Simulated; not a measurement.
All-electron atom: Cf3+ in [Rn] 5f(up 4.5, down 4.5) (fractional occupations, a model configuration). Calculated with a radial shooting solver on a logarithmic mesh with Libxc functionals: non-relativistic Kohn-Sham, PBEsol, spin-polarised, spherical densities, point nucleus; relativity is left out, which matters for an element this heavy.

Normalised radial functions P(r) = r R(r), r in bohr:

r,5d,6s
0.0007963,0.0000,0.0271
0.0009197,0.0000,0.0309
0.001071,0.0000,0.0354
0.001236,0.0000,0.0402
0.001439,0.0000,0.0459
0.001662,0.0001,0.0518
0.00192,0.0001,0.0582
0.002235,0.0002,0.0656
0.002581,0.0002,0.0730
0.002981,0.0004,0.0808
0.00347,0.0006,0.0892
0.004008,0.0009,0.0970
0.004629,0.0013,0.1044
0.005388,0.0020,0.1113
0.006223,0.0030,0.1162
0.007245,0.0046,0.1189
0.008367,0.0068,0.1182
0.009662,0.0100,0.1134
0.01125,0.0150,0.1025
0.01299,0.0219,0.0858
0.015,0.0316,0.0621
0.01747,0.0460,0.0291
0.02017,0.0650,-0.0091
0.0233,0.0905,-0.0525
0.02712,0.1261,-0.1005
0.03132,0.1696,-0.1428
0.03646,0.2265,-0.1770
0.04211,0.2901,-0.1914
0.04863,0.3604,-0.1807
0.05661,0.4356,-0.1365
0.06538,0.4975,-0.0630
0.07551,0.5364,0.0341
0.0879,0.5339,0.1439
0.1015,0.4726,0.2294
0.1182,0.3320,0.2685
0.1365,0.1263,0.2337
0.1576,-0.1321,0.1229
0.1835,-0.4189,-0.0544
0.2119,-0.6443,-0.2307
0.2448,-0.7598,-0.3511
0.2849,-0.7061,-0.3558
0.3291,-0.4697,-0.2206
0.38,-0.0806,0.0216
0.4424,0.4154,0.3065
0.5109,0.8622,0.4977
0.5948,1.2024,0.5215
0.6869,1.3373,0.3457
0.7933,1.2851,0.0185
0.9236,1.0777,-0.3885
1.067,0.8118,-0.7235
1.232,0.5478,-0.9315
1.434,0.3203,-0.9819
1.656,0.1706,-0.8886
1.913,0.0798,-0.7081
2.227,0.0306,-0.4876
2.572,0.0104,-0.3006
2.994,0.0027,-0.1560
3.457,0.0006,-0.0722
3.993,0.0001,-0.0283
4.648,0.0000,-0.0086
5.368,0.0000,-0.0022

5d: eigenvalue -160.37 eV, 2 radial nodes at r = 0.147, 0.390 bohr, <r> = 0.773 bohr, 90 % of the charge inside 1.12 bohr. 6s: eigenvalue -64.387 eV, 5 radial nodes at r = 0.0195, 0.0720, 0.176, 0.376, 0.799 bohr, <r> = 1.52 bohr, 90 % of the charge inside 2.16 bohr.

Run time: the calculation behind this took 0.35 s (wall time) on one thread (processor not recorded).
